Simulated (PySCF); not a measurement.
## Quadrupole couplings in `C[CH]1=[CH2]->[Pd]<-1(<-[PH3])<-[PH3]`, C₃H₁₂P₂Pd

Geometry:
```tsv
atom	x (Å)	y (Å)	z (Å)
Pd1	0.425	0.251	-0.381
P2	2.660	0.615	-0.804
H3	3.531	0.777	0.313
H4	3.155	1.750	-1.514
H5	3.495	-0.324	-1.480
P6	-0.704	2.230	-0.077
H7	-1.391	2.469	1.149
H8	-1.822	2.529	-0.910
H9	-0.142	3.540	-0.158
C10	0.073	-1.876	-0.414
C11	-1.127	-1.239	-0.077
C12	-1.697	-1.245	1.317
H13	0.667	-2.376	0.361
H14	0.247	-2.227	-1.436
H15	-1.864	-1.095	-0.878
H16	-2.268	-0.330	1.536
H17	-2.388	-2.097	1.455
H18	-0.905	-1.335	2.075
```

[PySCF integrals, density fitting: field gradients with picture change; PBE0/pcSseg-1 (x2c-TZVPall-2c with s functions decontracted on Pd, pcSseg-1 with s functions decontracted on P), two-component X2C with spin–orbit coupling (screened-nuclear two-electron part), isolated molecule, finite nuclei, structure from PBE0-D3(BJ)/def2-SVP]

Quadrupole moments (barn): 105Pd 0.66. Density functionals give field gradients at transition metals only roughly, most of all for d10 centres.

Q: Give Vzz, the asymmetry η and eQq/h.

A: 
```csv
nucleus,atoms,Vzz (au),η,eQq/h (MHz)
105Pd,Pd1,1.581,0.53,245.1
```

Q: What do the heavy atoms' gradients become without picture change?

A: 
```csv
atoms,with picture change,without
Pd1,1.581,1.947
```

Vzz in au. Without picture change the untransformed operator acts on decoupled orbitals, whose amplitude near the nucleus is too large.

The PySCF run behind this (18 atoms in its input) took 6.7 min of wall time on one thread of Arm Neoverse V2, with a peak memory of 1.8 GiB. The host was shared with other jobs, which can slow a run.
